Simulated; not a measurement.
Here is a job for the program.
Input:
```yaml
crystal:
  periodic: [false, false, false]
  atoms:
    - {symbol: As, position_ang: [-0.98818600, 0.08569794, -1.07294968]}
    - {symbol: As, position_ang: [0.66338791, 1.29259141, 0.15556555]}
    - {symbol: As, position_ang: [0.99228668, -1.01989496, -0.33205142]}
    - {symbol: As, position_ang: [-0.66748859, -0.35839439, 1.24943554]}
basis:
  gaussian:
    orbitals: pc-1.json
hamiltonian:
  xc: r2scan
```
The basis file holds pc-1 in the JSON format of the Basis Set Exchange.

What is the computed total energy (R2SCAN/pc-1)?

-8943.239369 Ha

Estimate the number of basis functions that R2SCAN/pc-1 returns for this input.

108
